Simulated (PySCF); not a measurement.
C$_{4}$NiO$_{4}$, triplet, geometry from GFN2-xTB (such geometries of metal compounds can be far from the true shape) (the multiplicity is a formal guess); DF-R2SCAN/6-31G in PySCF.

The PySCF input:
```python
from pyscf import gto, scf, dft

mol = gto.M(
    atom='''
Ni    0.00716958   -0.10500143    0.01268460
O     0.22122403    1.62077870   -2.32824685
C     0.20544043    0.89508940   -1.43958209
O     0.43859388   -1.16884035    2.72846362
C     0.32501575   -1.06946072    1.58641306
O    -0.23381663   -1.83020528   -2.36616662
C    -0.15307730   -1.44864736   -1.28221529
O    -0.47403876    2.08179512    1.88096077
C    -0.34678697    1.17498776    1.18950829
''',
    basis='6-31g',
    spin=2,
    verbose=4,
)

mf = dft.UKS(mol)
mf.xc = 'r2scan'
mf.conv_tol_grad = 1e-7
mf = mf.density_fit(auxbasis='def2-universal-jkfit')
mf.kernel()
```

Question: Predict the main parts of the log of this PySCF run.

Answer: 
```
PySCF version 2.14.0

[INPUT] verbose = 4
[INPUT] num. atoms = 9
[INPUT] num. electrons = 84
[INPUT] charge = 0
[INPUT] spin (= nelec alpha-beta = 2S) = 2
[INPUT] symmetry False subgroup None
[INPUT] Mole.unit = angstrom
[INPUT] Symbol           X                Y                Z      unit          X                Y                Z       unit  Magmom
[INPUT]  1 Ni     0.007169580000  -0.105001430000   0.012684600000 AA    0.013548542628  -0.198423945388   0.023970420000 Bohr   0.0
[INPUT]  2 O      0.221224030000   1.620778700000  -2.328246850000 AA    0.418052828873   3.062827851529  -4.399748896881 Bohr   0.0
[INPUT]  3 C      0.205440430000   0.895089400000  -1.439582090000 AA    0.388226147613   1.691473823001  -2.720415883929 Bohr   0.0
[INPUT]  4 O      0.438593880000  -1.168840350000   2.728463620000 AA    0.828822313110  -2.208788144841   5.156048982639 Bohr   0.0
[INPUT]  5 C      0.325015750000  -1.069460720000   1.586413060000 AA    0.614190753670  -2.020987861780   2.997886203833 Bohr   0.0
[INPUT]  6 O     -0.233816630000  -1.830205280000  -2.366166620000 AA   -0.441849394069  -3.458586730933  -4.471406876888 Bohr   0.0
[INPUT]  7 C     -0.153077300000  -1.448647360000  -1.282215290000 AA   -0.289274172888  -2.737546761474  -2.423035730830 Bohr   0.0
[INPUT]  8 O     -0.474038760000   2.081795120000   1.880960770000 AA   -0.895803428828   3.934022624256   3.554500706351 Bohr   0.0
[INPUT]  9 C     -0.346786970000   1.174987760000   1.189508290000 AA   -0.655332396868   2.220405066116   2.247844891000 Bohr   0.0

nuclear repulsion = 612.213962286049
number of shells = 51
number of NR pGTOs = 266
number of NR cGTOs = 99
basis = 6-31g
ecp = {}

******** <class 'pyscf.df.df_jk.DFUKS'> ********
method = DFUKS
initial guess = minao
damping factor = 0
level_shift factor = 0
DIIS = <class 'pyscf.scf.diis.CDIIS'>
diis_start_cycle = 1
diis_space = 8
diis_damp = 0
SCF conv_tol = 1e-09
SCF conv_tol_grad = 1e-07
SCF max_cycles = 50
direct_scf = False
number electrons alpha = 43  beta = 41
XC library pyscf.dft.libxc version 7.1.2
    S. Lehtola, C. Steigemann, M. J. T. Oliveira, and M. A. L. Marques,  SoftwareX 7, 1–5 (2018)
XC functionals = r2scan
    J. W. Furness, A. D. Kaplan, J. Ning, J. P. Perdew, and J. Sun,  J. Phys. Chem. Lett. 11, 8208–8215 (2020)
    J. W. Furness, A. D. Kaplan, J. Ning, J. P. Perdew, and J. Sun,  J. Phys. Chem. Lett. 11, 9248–9248 (2020)
    J. W. Furness, A. D. Kaplan, J. Ning, J. P. Perdew, and J. Sun,  J. Phys. Chem. Lett. 11, 8208–8215 (2020)
    J. W. Furness, A. D. Kaplan, J. Ning, J. P. Perdew, and J. Sun,  J. Phys. Chem. Lett. 11, 9248–9248 (2020)
radial grids:
    Treutler-Ahlrichs [JCP 102, 346 (1995); DOI:10.1063/1.469408] (M4) radial grids

becke partition: Becke, JCP 88, 2547 (1988); DOI:10.1063/1.454033
pruning grids: <function nwchem_prune>
grids dens level: 3
symmetrized grids: False
atomic radii adjust function: <function treutler_atomic_radii_adjust>
small_rho_cutoff = 0
tot grids = 133440
init E= -1961.49721380236

cycle= 1 E= -1935.83626161304  delta_E= 25.7  |g|= 5.16  |ddm|= 4.32
cycle= 2 E= -1845.02493970796  delta_E= 90.8  |g|= 8.17  |ddm|= 71.6

cycle= 3 E= -1950.81261260033  delta_E= -106  |g|= 5.16  |ddm|= 71.5
cycle= 4 E= -1944.45001150585  delta_E= 6.36  |g|= 6.14  |ddm|= 4.87
cycle= 5 E= -1942.60048522808  delta_E= 1.85  |g|= 5.83  |ddm|= 0.704
cycle= 6 E= -1942.63507643525  delta_E= -0.0346  |g|= 5.82  |ddm|= 0.179
cycle= 7 E= -1938.58928997533  delta_E= 4.05  |g|= 5.38  |ddm|= 1.68

cycle= 8 E= -1958.96511929152  delta_E= -20.4  |g|= 2.88  |ddm|= 3.35

cycle= 9 E= -1952.15382183398  delta_E= 6.81  |g|= 5.52  |ddm|= 2.41

cycle= 10 E= -1955.77797989529  delta_E= -3.62  |g|=  4.5  |ddm|= 1.07

cycle= 11 E= -1956.38440645947  delta_E= -0.606  |g|= 3.46  |ddm|= 3.12

cycle= 12 E= -1958.43142086471  delta_E= -2.05  |g|= 2.82  |ddm|= 2.59

cycle= 13 E= -1959.55193187198  delta_E= -1.12  |g|= 2.47  |ddm|= 2.43

cycle= 14 E= -1960.32806474169  delta_E= -0.776  |g|= 1.62  |ddm|= 0.435

cycle= 15 E= -1960.78518959425  delta_E= -0.457  |g|= 0.856  |ddm|= 0.798

cycle= 16 E= -1960.92102203288  delta_E= -0.136  |g|= 0.537  |ddm|= 0.412

cycle= 17 E= -1960.98803142862  delta_E= -0.067  |g|= 0.178  |ddm|= 0.311

cycle= 18 E= -1960.99197607301  delta_E= -0.00394  |g|= 0.119  |ddm|= 0.164

cycle= 19 E= -1960.99643779843  delta_E= -0.00446  |g|= 0.0428  |ddm|= 0.104

cycle= 20 E= -1960.9970857722  delta_E= -0.000648  |g|= 0.0199  |ddm|= 0.0622

cycle= 21 E= -1960.9972212638  delta_E= -0.000135  |g|= 0.00823  |ddm|= 0.0216

cycle= 22 E= -1960.99724636586  delta_E= -2.51e-05  |g|= 0.0033  |ddm|= 0.00843

cycle= 23 E= -1960.99724954204  delta_E= -3.18e-06  |g|= 0.000929  |ddm|= 0.00269

cycle= 24 E= -1960.99724984969  delta_E= -3.08e-07  |g|= 0.000224  |ddm|= 0.000849

cycle= 25 E= -1960.99724986141  delta_E= -1.17e-08  |g|= 0.000351  |ddm|= 0.000659

cycle= 26 E= -1960.99724989296  delta_E= -3.15e-08  |g|= 0.000136  |ddm|= 0.000371

cycle= 27 E= -1960.99724989935  delta_E= -6.4e-09  |g|= 9.55e-05  |ddm|= 0.000231

cycle= 28 E= -1960.99724990461  delta_E= -5.25e-09  |g|= 2.42e-05  |ddm|= 0.000135

cycle= 29 E= -1960.99724990489  delta_E= -2.86e-10  |g|= 1.17e-05  |ddm|= 4.82e-05

cycle= 30 E= -1960.99724990496  delta_E= -6.55e-11  |g|= 7.76e-06  |ddm|= 2.33e-05

cycle= 31 E= -1960.99724990498  delta_E= -2.55e-11  |g|= 3.51e-06  |ddm|= 9.61e-06

cycle= 32 E= -1960.99724990499  delta_E= -6.37e-12  |g|= 4e-06  |ddm|= 7.03e-06

cycle= 33 E= -1960.99724990501  delta_E= -2e-11  |g|= 1.03e-06  |ddm|= 5.18e-06

cycle= 34 E= -1960.99724990499  delta_E= 1.59e-11  |g|= 6.83e-07  |ddm|= 1.97e-06

cycle= 35 E= -1960.997249905  delta_E= -3.18e-12  |g|= 2.1e-07  |ddm|= 1e-06

cycle= 36 E= -1960.99724990499  delta_E= 8.19e-12  |g|= 2.4e-07  |ddm|= 3.31e-07

cycle= 37 E= -1960.99724990501  delta_E= -1.82e-11  |g|= 3.89e-08  |ddm|= 2.44e-07

Extra cycle  E= -1960.997249905  delta_E= 5e-12  |g|= 1.92e-07  |ddm|= 1.92e-07
converged SCF energy = -1960.997249905  <S^2> = 2.007507  2S+1 = 3.0050005
```
